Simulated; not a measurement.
Effect of the nuclear size on neutral berkelium, [Rn] 5f9 7s2. Method: Dirac Kohn-Sham, PBE, spin-unpolarised, spherical densities, finite nucleus; open shells fill j = l - 1/2 first; Fermi nuclear charge, rms radius 5.82 fm; computed with a radial shooting solver on a logarithmic mesh with Libxc functionals. The rms radius is varied about that value; shifts are against it.

rms radius (fm)  total energy shift (eV)  density at nucleus (e/bohr^3)  1s1/2 shift (meV)  2s1/2 shift (meV)  6s1/2 shift (meV)  6p1/2 shift (meV)  7s1/2 shift (meV)  5f7/2 shift (meV)  7p1/2 (empty) shift (meV)
5.1407                              -129                      1.023e+07             -49100              -8740              -28.1              0.337              -1.25               4.07                      0.889
5.6001                             -41.7                      9.685e+06             -15900              -2830              -9.09              0.108             -0.405               1.32                      0.288
5.8153                                 0                      9.453e+06              0.000              0.000              0.000              0.000              0.000              0.000                      0.000
6.17                                70.0                        9.1e+06              26700               4750               15.2             -0.177              0.679              -2.21                     -0.482
6.4317                               123                       8.86e+06              46700               8310               26.7             -0.308               1.19              -3.87                     -0.845

Slopes of the eigenvalues against <r^2> in GHz/fm^2, as finite differences over the two radii next to the reference (eigenvalue slopes, not the field-shift constants of lines): 1s1/2 1530000, 2s1/2 273000, 6s1/2 877, 6p1/2 -10.3, 7s1/2 39.1, 5f7/2 -127, 7p1/2 (empty) -27.8.

Time and hardware: 5 timed runs behind this took 0.17 s of wall time each, on one thread (processor not recorded).
